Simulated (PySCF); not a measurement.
Start geometry of `[O-][n+]1cccc(c1)Br` (3-bromopyridine 1-oxide) from GFN2-xTB (Å):
```
atom  x, y, z in Å
O1    -1.1310    2.3820   -0.1093
N2    -0.6232    1.2432   -0.0579
C3    -1.4002    0.1328    0.0053
C4    -0.8584   -1.1284    0.0624
C5     0.5171   -1.3076    0.0574
C6     1.2977   -0.1628   -0.0070
Br7    3.1914   -0.2961   -0.0201
C8     0.7236    1.0871   -0.0626
H9    -2.4627    0.3189    0.0064
H10   -1.5166   -1.9809    0.1116
H11    0.9632   -2.2865    0.1009
H12    1.3004    1.9978   -0.1131
```

Problem. What comes out of this run: PBE0-D3(BJ)/def2-SVP geometry optimisation, gas phase (PySCF 2.14.0)?

Solution. 
```
atom  x, y, z in Å
O1    -1.9048    2.3117   -0.0776
N2    -1.3967    1.1745   -0.0241
C3    -2.1812    0.0509    0.0382
C4    -1.6240   -1.2106    0.0972
C5    -0.2423   -1.3922    0.0957
C6     0.5396   -0.2403    0.0322
Br7    2.4157   -0.3644    0.0236
C8    -0.0344    1.0179   -0.0264
H9    -3.2488    0.2655    0.0356
H10   -2.2950   -2.0704    0.1454
H11    0.2112   -2.3818    0.1415
H12    0.5214    1.9524   -0.0775
```

The energy falls by 0.036 eV over 5 energy and gradient evaluations, the largest force component goes from 0.0120 to 2.8e-04 Eh/bohr, and the atoms move by 0.017 Å rms after alignment. The bond that changes most is C6–Br7 (aromatic C–Br carbon to aryl bromine), which shortens by 0.018 Å. Bonds longer at the end by more than 0.005 Å: 10 of 12; shorter: 1. Among the angles that change most is C4–C3–H9, from 123.1° to 125.2°. Rotational constants go from 3539, 783.0, 641.2 to 3504, 784.5, 641.0 MHz. The orientation of the end geometry is arbitrary; only internal coordinates are fixed.

The run used 150 basis functions and 39 SCF cycles in all.

Not checked by PBE0-D3(BJ)/def2-SVP frequencies.

The PBE0-D3(BJ)/def2-SVP geometry optimisation behind this (12 atoms in its input) took 53 s of wall time on one thread of Arm Neoverse V1, with a peak memory of 0.74 GiB. The host was shared with other jobs, which can slow a run.
